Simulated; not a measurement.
Calculation: PBE-D3(BJ)/def2-SVP. All species are isolated molecules in the gas phase. One relaxed conformer stands for a flexible species; it need not be the lowest.

Reference species: Si29H35(OH)1 nanodot, groups spread as far apart as possible (neutral, multiplicity 1).

The HOMO is -6.02 eV and the LUMO is -2.47 eV. The HOMO–LUMO gap comes out as 3.55 eV.

After one change: the HOMO falls by 0.19 eV; the LUMO increases by 0.04 eV; the HOMO–LUMO gap goes up by 0.23 eV.

Problem. Name the change that produced these shifts. The new species is one of these.
A. Si29H24(OH)12 nanodot, groups spread as far apart as possible
B. Si29H27(OH)9 nanodot, groups spread as far apart as possible
C. Si29H30(OH)6 nanodot, groups spread as far apart as possible
D. Si29H36 nanodot

Solution. D, Si29H36 nanodot
